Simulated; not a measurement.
All-electron atom: the cobalt ion Co2+ in [Ar] 3d6 4p1 (not the ground configuration). Calculated with a radial shooting solver on a logarithmic mesh with Libxc functionals: Dirac Kohn-Sham, exchange-only PBE, spin-unpolarised, spherical densities, finite nucleus; open shells fill j = l - 1/2 first; Fermi nuclear charge, rms radius 3.7875 fm.

Spin-orbit splittings of the eigenvalues, e(l+1/2) - e(l-1/2), with zeta = 2 splitting/(2l+1) and mean radii in bohr:

| shell | occ. | splitting (eV) | zeta (eV) | <r> j=l-1/2 | <r> j=l+1/2 |
|---|---|---|---|---|---|
| 2p | 6 | 14.83 | 9.883 | 0.2228 | 0.2260 |
| 3p | 6 | 1.895 | 1.263 | 0.8004 | 0.8097 |
| 3d | 6 | 0.2171 | 0.08686 | 0.9561 | 0.9604 |
| 4p | 1 | 0.1566 | 0.1044 | 2.757 | 2.781 |
| 4d | 0 | 0.01288 | 0.005151 | 4.237 | 4.244 |

The run behind this took 0.15 s of wall time on one thread (processor not recorded).
